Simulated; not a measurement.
`[SiH3][O][Mg][Cl]` + `CC[SiH](Cl)Cl` → `[Cl][Mg][Cl]` + `CC[SiH](Cl)O[SiH3]`  (redistribution)

Calculated with an electronic-structure code (gas phase, PBE0-D4/def2-TZVP geometries, no zero-point term in ΔE). CCSD(T)/CBS adds triple-zeta CCSD(T) − MP2 to the extrapolated MP2 energy (def2 sets, frozen cores). Functionals use def2-TZVPP. For Mg outer-core shells are correlated without core-valence functions, which leaves a few kJ/mol of doubt a bond. One conformer a species, not always the lowest.

**Question.** Is it downhill or uphill in electronic energy at CCSD(T)/CBS, and by how much? (An estimate is asked.)

**Answer.** The calculation gave: Downhill: ΔE = -63.1 kJ/mol.

**Question.** What do these levels give: BLYP-D4, B97M-V, PBE-QIDH, revPBE, r2SCAN0, LC-ωPBE? (Estimate.)

**Answer.** The calculation gave: BLYP-D4 -66.1, B97M-V -69.4, PBE-QIDH -66.4, revPBE -55.9, r2SCAN0 -69.8, LC-ωPBE -64.1 kJ/mol.

Largest T1 diagnostic among the species: 0.010.

From r2SCAN to r2SCAN0 (25 % exact exchange), in def2-TZVPP and without D4, ΔE moves by −3.8 kJ/mol. At CCSD(T), def2-SVP lies +4.1 kJ/mol from the extrapolated value and def2-TZVPP −3.4 kJ/mol.

Wall times of runs on species here: PBE0-D4/def2-TZVP vibrational analysis (3 runs), 5.5 s to 5.3 min each. They ran on 2 threads (processor not recorded), plus one NVIDIA H100 GPU for one of the runs. Some shared GPUs; development build.
